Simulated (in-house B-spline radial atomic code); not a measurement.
Ionisation energies along the 26-electron series, configuration [Ar] 3d8, as differences of self-consistent energies. Dirac energy differences include first-order Breit, QED and recoil terms. NIST's values go from ground level to ground level; the uncertainty of those that are theory runs from under 0.1 % in few-electron ions to several per cent in heavy many-electron ones. Computed with a B-spline radial code for spherical atoms: Dirac-Hartree-Fock, average of the configuration, finite nuclei.

| ion | configuration after | ionisation energy (eV) | IE/(q+1)² (eV) | Breit and QED recoil part (eV) | tabulated value (eV) | tabulated kind | computed minus tabulated (eV) |
| --- | --- | --- | --- | --- | --- | --- | --- |
| Es73+ | [Ar] 3d7 | 9447.3 | 1.7252 | -10.955 | 9330 | tabulated theory | 117 |
| Fm74+ | [Ar] 3d7 | 9693.5 | 1.7233 | -11.391 | 9570 | tabulated theory | 124 |
| Md75+ | [Ar] 3d7 | 9943.0 | 1.7214 | -11.837 | 9810 | tabulated theory | 133 |
| No76+ | [Ar] 3d7 | 10195.8 | 1.7196 | -12.296 | 10060 | tabulated theory | 136 |
| Lr77+ | [Ar] 3d7 | 10451.8 | 1.7179 | -12.766 | 10310 | tabulated theory | 142 |
| Rf78+ | [Ar] 3d7 | ? | ? | ? | ? | tabulated theory | ? |
| Db79+ | [Ar] 3d7 | 10973.8 | 1.7147 | -13.744 | 10820 | tabulated theory | 154 |
| Sg80+ | [Ar] 3d7 | 11239.8 | 1.7131 | -14.251 | 11080 | tabulated theory | 160 |
| Bh81+ | [Ar] 3d7 | 11509.1 | 1.7116 | -14.77 | 11340 | tabulated theory | 169 |
| Hs82+ | [Ar] 3d7 | ? | ? | ? | ? | tabulated theory | ? |
| Mt83+ | [Ar] 3d7 | ? | ? | ? | ? | tabulated theory | ? |
| Ds84+ | [Ar] 3d7 | 12336.8 | 1.7075 | -16.408 | 12140 | tabulated theory | 197 |

Problem. Fill in the row of Rf78+.

Solution. ionisation energy (eV): 10711.2; IE/(q+1)² (eV): 1.7163; Breit and QED recoil part (eV): -13.249; tabulated value (eV): 10560; computed minus tabulated (eV): 151.

Problem. Fill in the row of Hs82+.

Solution. ionisation energy (eV): 11781.6; IE/(q+1)² (eV): 1.7102; Breit and QED recoil part (eV): -15.303; tabulated value (eV): 11610; computed minus tabulated (eV): 172.

Problem. Fill in the row of Mt83+.

Solution. ionisation energy (eV): 12057.6; IE/(q+1)² (eV): 1.7088; Breit and QED recoil part (eV): -15.849; tabulated value (eV): 11870; computed minus tabulated (eV): 188.

Where a p, d or f electron is removed, the computed value is a mean over both j, so it misses the tabulated one by a part of the spin-orbit splitting; averaging over terms and missing correlation add to the gap, relatively most at low charge.

Cost: 24 timed runs behind this needed 0.35 to 0.86 s of wall time each (median 0.54 s), on one thread (processor not recorded).
